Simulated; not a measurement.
Consider the formal exchange of groups at a Ge–C bond: `S=[CH][GeH3]` + `FC1CC1` → `F[C@H]1C[C@@H]1[GeH3]` + `C=S`.

Calculated with an electronic-structure code (gas phase, PBE0-D4/def2-TZVP geometries, no zero-point term in ΔE). CBS: MP2 limit from def2 TZ/QZ plus the TZ coupled-cluster correction, frozen cores. This one scheme is used for every species. Functionals use def2-TZVPP. For Ge outer-core shells are correlated without core-valence functions, which leaves a few kJ/mol of doubt a bond. Scalar relativity is left out up to krypton.

```json
{"level": "PBE", "ΔE (kJ/mol)": "5.3"}
{"level": "SCS-MP2/def2-TZVPP", "ΔE (kJ/mol)": "-2.2"}
{"level": "CCSD/def2-TZVPP", "ΔE (kJ/mol)": "-2.7"}
{"level": "MP2/CBS(def2)", "ΔE (kJ/mol)": "-2.3"}
```

Q: What does CCSD(T)/CBS give? (An estimate is asked.)

A: The calculation gave: -2.2 kJ/mol. The listed levels differ from it by 7.5, 0.0, -0.5, -0.1 kJ/mol.

Largest T1 diagnostic among the species: 0.016.

In def2-TZVPP, CCSD(T) changes the Hartree–Fock value by −4.6 kJ/mol (the triples alone add −0.1 kJ/mol) and MP2 changes it by −4.7 kJ/mol.

CCSD(T)/CBS has its own doubt, a few kJ/mol and more with outer-core shells, so smaller differences from it don't rank the levels.

Wall-clock times of runs on species here (4 to 12 atoms): PBE0-D4/def2-TZVPP single point (4 runs), 0.6 to 3.8 s each on 2 to 4 threads; PBE0-D4/def2-TZVP vibrational analysis (3 runs), 12 s to 1.7 min each on 2 threads. The processor was Arm Neoverse V1 (where recorded). Some hosts were shared, and the program was a development build.
